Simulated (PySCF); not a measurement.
Isomers of C6H4F2, one GFN2-xTB conformer each. Single-point energies are computed at PBE0/pcSseg-1 (PySCF, gas phase, no added dispersion term), electronic only.

```csv
SMILES,GFN2-xTB relative energy (kJ/mol)
Fc1ccc(F)cc1,0.0
Fc1ccccc1F,16.7
```

Task: What does PBE0/pcSseg-1 give for the same structures?

Result: 
```
      SMILES  PBE0/pcSseg-1 E (Eh)  PBE0/pcSseg-1 (kJ/mol)  GFN2-xTB (kJ/mol)  point group
Fc1ccc(F)cc1            -430.21587                     0.0                0.0          D2h
  Fc1ccccc1F            -430.21037                    14.4               16.7          C2v
```

Both levels put the same isomer lowest. 

Task: Which frontier levels, dipoles and rotational constants go with these structures?

Result: 
```csv
SMILES,"HOMO (eV, PBE0/pcSseg-1)",LUMO (eV),dipole (D),"A, B, C (MHz)"
Fc1ccc(F)cc1,-7.23,-0.86,0.00,"5690, 1434, 1146"
Fc1ccccc1F,-7.42,-0.67,2.59,"3234, 2247, 1326"
```

Task: As an exercise, what shares would exp(−E/RT) give at 500 K from these electronic energies alone (no entropy, no degeneracies)?

Result: RT = 4.157 kJ/mol: Fc1ccc(F)cc1 97.0 %, Fc1ccccc1F 3.0 %.

Of two timed runs behind this (PBE0/pcSseg-1 NMR shielding; inputs of 12 atoms), the shorter took 16 s of wall time and the longer 17 s, on one thread of Intel Xeon at 2.3 GHz (where recorded). Some hosts were shared, so the times are rough.
